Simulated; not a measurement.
CH2O, SMILES `[CH]O` (charge 0, multiplicity 3).

Cartesian coordinates (Å):
```xyz
4

C      0.5525     0.2758    -0.2387
O     -0.6646     0.2921     0.2863
H      1.3879    -0.2998     0.1636
H     -1.2758    -0.2682    -0.2112
```
Charge 0, spin multiplicity 3.

### Question
Give the CASSCF energy and the corrected energy for frozen-core SC-NEVPT2@CASSCF(2e,2o)/cc-pVTZ // PBE0-D3(BJ)/def2-TZVP.

### Answer

A triplet in a (2e,2o) space is a single configuration, so both active orbitals are singly occupied and the CASSCF energy equals the ROHF energy, -113.8209 Ha. The corrected energy comes out as -114.1783 Ha.
